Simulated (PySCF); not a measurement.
Isomers of C3H5N. All species are isolated molecules in the gas phase. One relaxed conformer stands for each flexible species; it need not be the lowest. Strings in code marks are SMILES.

The HOMO–LUMO gap from two functionals at the same geometries (PBE0-D4/def2-TZVP), both in PySCF: PBE-D3(BJ)/def2-TZVP and B3LYP-D3(BJ)/def2-TZVP. B3LYP has the VWN-RPA correlation part, as in Gaussian. 

| species | B3LYP-D3(BJ)/def2-TZVP (eV) |
|---|---|
| `C=C=NC` | 6.32 |
| `[H]/N=C\C=C` (C–C–C–N torsion 180°) | 5.88 |
| `NC1=CC1` | 6.27 |
| `C=C=CN` | 5.67 |
| `CC=C=N` | 6.00 |
| `C#CCN` | 7.38 |
| `N1C=CC1` | 6.39 |
| `CNC#C` | 6.51 |
| `C(CC)#N` | 9.25 |
| `NC1C=C1` | 5.99 |

**Question.** What does PBE-D3(BJ)/def2-TZVP give for each?

**Answer.** 
- `C=C=NC`: 4.52
- `[H]/N=C\C=C` (C–C–C–N torsion 180°): 3.78
- `NC1=CC1`: 4.85
- `C=C=CN`: 3.98
- `CC=C=N`: 4.20
- `C#CCN`: 5.52
- `N1C=CC1`: 4.69
- `CNC#C`: 4.94
- `C(CC)#N`: 7.52
- `NC1C=C1`: 4.04
Over these rows, drawn at random from the members with no instability flagged (it was tested for open shells, ions and some series alone), PBE minus B3LYP-D3(BJ): mean -1.76 eV, from -2.11 eV to -1.42 eV.
